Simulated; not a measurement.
Redistribution: C3H5F + C3H3F3 → C3H6 + C3H2F4

Species: C3H5F `C/C=C/F`, singlet; C3H3F3 `CC(F)=C(F)F`, singlet; C3H6 (propene) `C=CC`, singlet; C3H2F4 `FCC(F)=C(F)F`, singlet. The partners trade F for H; both sit on C, so the bond types are kept.

Shapes, held fixed at every level: PBE0-D4/def2-TZVP. Flexible molecules stand in one conformer, not always the lowest. Programs: an electronic-structure code. Electronic energies: no zero-point or thermal term.

```json
{"level": "r2SCAN-D4/def2-TZVPP", "kind": "meta-GGA", "ΔE (kJ/mol)": "+41.3", "less CCSD(T)/CBS estimate": "+4.7", "core time (sum over the molecules)": "51 s"}
{"level": "PBE0-D4/def2-TZVPP", "kind": "global hybrid", "ΔE (kJ/mol)": "+40.9", "less CCSD(T)/CBS estimate": "+4.3", "core time (sum over the molecules)": "34 s"}
{"level": "wB97M-V/def2-TZVPP", "kind": "range-separated hybrid", "ΔE (kJ/mol)": "+38.1", "less CCSD(T)/CBS estimate": "+1.5", "core time (sum over the molecules)": "1.8 min"}
{"level": "B2PLYP/def2-TZVPP", "kind": "double hybrid", "ΔE (kJ/mol)": "+37.6", "less CCSD(T)/CBS estimate": "+1.0", "core time (sum over the molecules)": "64 s"}
{"level": "MP2/def2-TZVPP", "kind": "perturbation theory", "ΔE (kJ/mol)": "+37.6", "less CCSD(T)/CBS estimate": "+1.0", "core time (sum over the molecules)": "–"}
{"level": "CCSD(T)/def2-TZVPP", "kind": "coupled cluster or CI", "ΔE (kJ/mol)": "+35.4", "less CCSD(T)/CBS estimate": "-1.2", "core time (sum over the molecules)": "28 min"}
{"level": "CCSD/def2-TZVPP", "kind": "coupled cluster or CI", "ΔE (kJ/mol)": "+34.4", "less CCSD(T)/CBS estimate": "-2.2", "core time (sum over the molecules)": "–"}
{"level": "CCSD(T)/CBS estimate", "kind": "coupled cluster or CI", "ΔE (kJ/mol)": "+36.6", "less CCSD(T)/CBS estimate": "0.0", "core time (sum over the molecules)": "32 min"}
```

The highest level, CCSD(T)/CBS estimate, gives ΔE = +36.6 kJ/mol; the levels span +34.4 to +41.3. The column of differences is taken from that level and isn't an error. No measured value is set beside it here. The CBS estimate extrapolates MP2 from def2-TZVPP and def2-QZVPP and adds CCSD(T) − MP2 in the triple-zeta set, cores frozen. Core time is wall time times threads, on shared x86 and Arm servers, and rough.

Time and hardware: 23 of the runs behind this (inputs of 9 atoms) took 1.2 s to 3.1 min of wall time each (median 5.5 s), on 2 to 4 threads of Arm Neoverse V1 or Intel Xeon Platinum 8488C (where recorded). Of these: PBE0-D4/def2-TZVPP single point (4 runs), 1.2 to 3.2 s each; r2SCAN-D4/def2-TZVPP single point (4 runs), 1.8 to 5.6 s each; wB97M-V/def2-TZVPP single point (4 runs), 3.3 to 11 s each; CCSD(T)/def2-TZVPP single point (4 runs), 11 s to 3.1 min each; PBE0-D4/def2-TZVP vibrational analysis (3 runs), 38 s to 2.3 min each. Each time covers all that its run computed. Some hosts were shared with other jobs. The program was a development build.
